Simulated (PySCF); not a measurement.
## Working out the ionisation energy of Rn⁺

Rn⁺ [Xe] 4f14 5d10 6s2 6p5 (2P) → Rn²⁺ [Xe] 4f14 5d10 6s2 6p4 (3P). All numbers are calculated (PySCF 2.14, a scalar-relativistic core potential, in aug-cc-pVTZ-PP with ECP60MDF (6s5p4d2f, 55 functions)). Frozen: 5s2 5p6 5d10. Energies in hartree (1 hartree = 27.21139 eV):

```csv
part,Rn⁺ (lower),Rn²⁺ (upper)
UHF,-287.147024,-286.454365
CCSD correlation,-0.117134,-0.090617
(T),-0.003039,-0.001935
```

Q: What does Hartree-Fock give?

A: (-286.454365) − (-287.147024) = 0.692659 hartree = 18.848 eV.

Q: What do CCSD and CCSD(T) give?

A: The CCSD correlation energies differ by 0.026517 hartree = 0.722 eV and the triples by 0.001104 hartree = 0.030 eV, so CCSD gives 19.570 eV and CCSD(T) 19.600 eV.

Reference: 18.99 ± 0.06 eV (theoretical estimate listed by NIST; NIST Atomic Spectra Database, ionization energies), between the lowest levels; spin-orbit coupling is absent from the calculation.

What remains against the reference includes basis incompleteness, the frozen core and higher excitations.
